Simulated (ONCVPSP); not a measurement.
## Plane-wave convergence, ONCV potential for barium

| Property | Result |
| --- | --- |
| Element | barium |
| Generator | ONCVPSP 4.0.1 |
| Type | optimised norm-conserving Vanderbilt (ONCV) |
| Functional | PBE |
| Relativity | scalar-relativistic |
| Frozen core | [Kr] 4d10 |
| Valence charge | 10 |
| Reference configuration | 5s2 5p6 6s2 |
| Partial waves | 5s+6s: rc 2.55 bohr, ncon 4, nbas 8, qcut 4 1/bohr, 3 projectors, debl 0.4 Ha; 5p: rc 2.45 bohr, ncon 4, nbas 7, qcut 4.6 1/bohr, 2 projectors, debl 2.2 Ha; d scattering state at 0.15 Ha: rc 2.45 bohr, ncon 3, nbas 6, qcut 4.6 1/bohr, local |
| Local potential | the d channel |
| Core correction | Teter function, fcfact 5.25, rcfact 1.2 |

In the d channel the program set the typed energies aside and used 0.050 Ha.

For each optimised wave give the share of its norm inside rc, the residual kinetic energy above qcut (Ha) and the cutoffs (Ha) for errors of 10, 1, 0.1 and 0.01 mHa per electron.

```csv
wave,norm inside rc,residual KE,10 mHa,1 mHa,0.1 mHa,0.01 mHa
5s,0.938,7.3e-05,4.1,6.3,7.8,25.1
6s,0.056,5.1e-05,1.7,5.7,7.5,15.1
s projector 3,0.080,1.2e-04,3.2,6.4,8.4,15.0
5p,0.809,4.2e-05,3.2,7.2,9.7,21.4
p projector 2,0.166,5.1e-04,4.4,9.4,21.4,32.4
d projector 1,0.064,3.2e-07,2.5,4.1,5.5,6.6
```

The occupied waves need 7.2 Ha and 9.7 Ha for 1 and 0.1 mHa.

Time and hardware: the ONCVPSP run behind this needed 6.4 s on one thread (processor not recorded).
